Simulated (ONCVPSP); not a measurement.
## Pseudopotential generation for lutetium (Lu): ONCV, LDA (Perdew-Wang 92), fully relativistic.

| Quantity | Value |
| --- | --- |
| Element | lutetium (Lu) |
| Generator | ONCVPSP 4.0.1 |
| Type | optimised norm-conserving Vanderbilt (ONCV) |
| Functional | LDA (Perdew-Wang 92) |
| Relativity | fully relativistic |
| Frozen core | [Kr] 4d10 |
| Valence charge | 25 |
| Reference configuration | 4f14 5s2 5p6 5d1 6s2 |
| Partial waves | 5s+6s: rc 0.45 bohr, ncon 3, nbas 7, qcut 30.9 1/bohr, 2 projectors; 5p: rc 1.90 bohr, ncon 4, nbas 8, qcut 5.6 1/bohr, 2 projectors, debl 1.7 Ha; 5d: rc 2.90 bohr, ncon 4, nbas 9, qcut 5.8 1/bohr, 3 projectors, debl 1.2 Ha; 4f: rc 1.00 bohr, ncon 5, nbas 10, qcut 14.1 1/bohr, 2 projectors, debl 3.3 Ha |
| Local potential | polynomial inside 0.35 bohr (lpopt 5, dvloc0 0 Ha) |
| Core correction | none |

Open shells are filled in proportion to 2j + 1.

(1) Does the generator finish with these settings?

Answers

(1) No. ONCVPSP 4.0.1 stopped with "ERROR pspot: first pseudo wave function has node, program will stop": the optimised pseudo-wave of the first projector has a node, so the radial equation cannot be inverted for a potential. The 5s radius of 0.45 bohr lies inside the outermost node of the all-electron wave at 0.57 bohr. It happened in the s channel.

Cost: the ONCVPSP run behind this lasted 0.32 s of wall time on one thread (processor not recorded). The command was `oncvpspr.x < Lu.dat > Lu.out`.
